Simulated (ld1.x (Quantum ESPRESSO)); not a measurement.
## radium: PAW pseudisation with PBE, scalar-relativistic reference atom.

ld1.x (Quantum ESPRESSO) 7.5 input, shortened:

```
&input
   title='Ra', zed=88., rel=1, dft='PBE', iswitch=3,
   config='[Rn] 6d0 7s2 7p0'
 /
 &inputp
   pseudotype=3, lpaw=.true., tm=.true., lloc=-2, rcloc=3.20,
   nlcc=.false.,
   which_augfun='GAUSS', rmatch_augfun=2.15
 /
6
6S  1  0   2.00   0.00  2.10  2.35  0.0
7S  2  0   2.00   0.00  2.10  2.35  0.0
6P  2  1   6.00   0.00  2.70  3.20  0.0
7P  3  1   0.00   0.00  2.70  3.20  0.0
6D  3  2   0.00   0.00  3.10  3.85  0.0
6D  3  2   0.00   0.25  3.10  3.85  0.0
 &test
   configts(1)='6s2 6p6 6d0 7s2 7p0'
 /
```

All-electron outer shells of the reference configuration (PBE, scalar-relativistic, ld1.x):

```tsv
shell	level (eV)	outermost node (bohr)	outermost maximum (bohr)
5p	-159.62	0.43	0.77
5d	-69.20	0.46	0.88
6s	-34.97	0.86	1.53
6p	-16.58	0.98	1.84
7s	-3.28	2.00	4.10
6d	-1.31	1.22	3.03
7p	-1.01	2.56	5.74
```

(1) Estimate the cutoffs (Ry, on a coarse ladder) from which the occupation-weighted sum of valence levels, in a spherical-Bessel basis at the reference potential, stays within 10 and 1 mRy of its value at 400 Ry.

(2) Does the potential have ghost states?

(3) Is the overlap operator S = 1 + Σ q|β⟩⟨β| positive definite (Bessel basis up to 400 Ry)?

(4) Which valence shell sets the plane-wave cutoff?

Answers

(1) 8 Ry and 15 Ry.

(2) No extra level below or beside the all-electron valence levels (s, p, d, f tested).

(3) Yes: its lowest eigenvalue is 0.10 (p channel).

(4) 6s: its level needs 10 Ry to come within 1 mRy, against 8 Ry for 7s.

Its largest configuration-test error is -0.7 meV (6s2 6p6 6d0 7s1 7p0). Test run stopped at test 2 of 7 (negative rho).

Timing: the calculation behind this took 1.3 s of wall time on one thread (processor not recorded).
